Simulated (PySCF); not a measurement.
# Th⁵³⁺: ionisation energy

Th⁵³⁺ [Kr] 4d1 [4d3/2^1, M_J = 3/2] → Th⁵⁴⁺ [Kr], as a difference of total energies. All numbers are calculated (PySCF 2.14, the two-component X2C-1e Hamiltonian, in an even-tempered Gaussian basis (16 s from 8.3 bohr⁻², ratio 2.8; 14 p from 11 bohr⁻², ratio 2.8; 9 d from 11 bohr⁻², ratio 2.8; 3 f from 38 bohr⁻², ratio 3)). Correlated levels: [Ar] 3d10 frozen; the 96 highest virtual spinors dropped. "Screened" scales the spin-orbit matrix elements by Boettger's factors to mimic the two-electron term; Breit and QED terms are absent.

```tsv
method	ionisation energy (eV)
GHF (spin-free)	3053.7
GMP2 (spin-free)	3053.5
GHF (screened spin-orbit)	3086.0
GMP2 (screened spin-orbit)	3085.9
```

Breit and QED terms and the two-electron picture change are absent.

The spin-free rows lack the spin-orbit shift.

For comparison: 3086 ± 5 eV (theoretical estimate listed by NIST; NIST Atomic Spectra Database, ionization energies).
